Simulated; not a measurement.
```yaml
crystal:
  periodic: [false, false, false]
  atoms:
    - {symbol: C, position_ang: [-0.011948, -0.018732, 3.196088]}
    - {symbol: C, position_ang: [-0.003003, 0.004384, -3.196117]}
    - {symbol: C, position_ang: [2.567276, 1.631982, -0.372844]}
    - {symbol: C, position_ang: [1.629839, 2.569552, 0.365243]}
    - {symbol: C, position_ang: [-2.561995, -1.630505, -0.369939]}
    - {symbol: C, position_ang: [-1.627112, -2.563486, 0.377149]}
    - {symbol: N, position_ang: [-0.001844, 0.006741, 1.986607]}
    - {symbol: N, position_ang: [0.003513, -0.005553, -1.986387]}
    - {symbol: N, position_ang: [2.233630, 0.232575, -0.018753]}
    - {symbol: N, position_ang: [0.230174, 2.233944, 0.014028]}
    - {symbol: N, position_ang: [-2.229748, -0.228866, -0.023485]}
    - {symbol: N, position_ang: [-0.226286, -2.229924, 0.028609]}
    - {symbol: S, position_ang: [-0.024613, -0.050634, 4.774817]}
    - {symbol: S, position_ang: [-0.010932, 0.017008, -4.775145]}
    - {symbol: Ti, position_ang: [0.001965, 0.001958, 0.000101]}
    - {symbol: H, position_ang: [2.583029, 0.019166, 0.920439]}
    - {symbol: H, position_ang: [2.710454, -0.409597, -0.656035]}
    - {symbol: H, position_ang: [3.616753, 1.882380, -0.142722]}
    - {symbol: H, position_ang: [2.432174, 1.740321, -1.461794]}
    - {symbol: H, position_ang: [1.739960, 2.436008, 1.454191]}
    - {symbol: H, position_ang: [1.878797, 3.618939, 0.133166]}
    - {symbol: H, position_ang: [0.014736, 2.581666, -0.925318]}
    - {symbol: H, position_ang: [-0.411363, 2.711169, 0.651659]}
    - {symbol: H, position_ang: [-2.581796, -0.009873, 0.913434]}
    - {symbol: H, position_ang: [-2.705203, 0.409226, -0.665883]}
    - {symbol: H, position_ang: [-3.612241, -1.879562, -0.141879]}
    - {symbol: H, position_ang: [-2.423047, -1.745614, -1.457701]}
    - {symbol: H, position_ang: [-1.741251, -2.423769, 1.464933]}
    - {symbol: H, position_ang: [-1.875147, -3.614267, 0.150446]}
    - {symbol: H, position_ang: [-0.007931, -2.583221, -0.907989]}
    - {symbol: H, position_ang: [0.413178, -2.703405, 0.671090]}
basis:
  gaussian: {orbitals: def2-SVP, nuclear_model: gaussian}
total_charge: 1
magnetization: {spin_polarized: true, initial_magnetization: 1}
hamiltonian: {xc: {name: HF}}
correlation: {active_space: {window: {electrons: 2, orbitals: 1}}}
scf: {omitted_lower_state_checks: [starts]}
output: {forces: true}
```

```sh
$ dft run in.yaml --threads 2 --pin off --events-out ev --progress --plain --max-ram 31744MiB --backend cuda --devices 0, --max-vram 18GiB
```

It prints (some lines left out):

```
Error: invalid value for `correlation.active_space`: it starts from restricted Hartree–Fock orbitals; set hamiltonian.xc: hf without magnetization.spin_polarized
```

Run time: the calculation behind this (31 atoms in its input) lasted 0.05 s of wall time on one NVIDIA H100 GPU, with 2 threads of AMD EPYC 7R13. The host and GPU were shared, and the program was a development build.
